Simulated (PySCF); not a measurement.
## Heavy-atom effects in Sb(SMe)3, C3H9S3Sb

Geometry (Å), atoms numbered from 1 in this order:
```xyz
16

Sb    0.3979   -0.0069    1.9511
S     1.4527    0.8316   -0.1019
C     2.7432   -0.4418   -0.2480
H     3.5147   -0.3369    0.5283
H     3.2108   -0.2987   -1.2320
H     2.3013   -1.4489   -0.2053
S    -1.6618    1.2847    1.6353
C    -1.5077    2.1201    0.0292
H    -0.7012    2.8653    0.0354
H    -2.4675    2.6352   -0.1213
H    -1.3469    1.4100   -0.7919
S    -0.3089   -2.1782    1.0605
C    -1.2679   -1.6803   -0.3987
H    -2.1102   -1.0414   -0.0947
H    -1.6524   -2.6004   -0.8606
H    -0.6304   -1.1474   -1.1189
```

Method: GIAO shieldings at PBE0/pcSseg-1 (x2c-TZVPall-2c with s functions decontracted on Sb, pcSseg-1 with s functions decontracted on S), isolated molecule, finite nuclei, structure from PBE0-D3(BJ)/def2-SVP; PySCF 2.14 with density-fitted X2C routines.

Equivalent atoms are averaged.

Isotropic shieldings, SFX2C-1e:
| atoms | σ (ppm) |
| --- | --- |
| Sb1 | 1689 |
| S2/S7/S12 | 602.9 |
| C3/C8/C13 | 169.8 |
| H4/H5/H6/H9/H10/H11/H14/H15/H16 | 29.06 |

(1) What does spin–orbit coupling add to each value?

(2) How much does spin–orbit coupling lower the total energy, and what happens to the HOMO–LUMO gap?

## Answers

(1) 
```tsv
atoms	place against the nearest atom past Zn	spin change	σ, full (ppm)
Sb1	itself	+773	2462
S2/S7/S12	bonded	+39.8	642.7
C3/C8/C13	2 bonds away	+1.7	171.6
H4/H5/H6/H9/H10/H11/H14/H15/H16	3 bonds away	-0.22	28.84
```

Spin change: spin–orbit X2C less spin-free X2C; at a heavy nucleus it also holds the spin-dependent field terms, which shield all compounds of the element alike (a few ppm at F already). Among H and C the largest spin change is at C3/C8/C13 (2 bonds away): shielded by 1.7 ppm, so its chemical shift falls against a spin-free estimate.

(2) With screened-nuclear spin–orbit coupling the energy falls by 25.7 eV, nearly all of it in the cores of the heavy atoms; the gap goes from 5.17 to 5.12 eV.

Time and hardware: of two timed runs behind this (inputs of 16 atoms), the shorter needed 3.9 min of wall time and the longer 13 min, on one thread of Arm Neoverse N1. The hosts were shared with other jobs, which can slow a run.
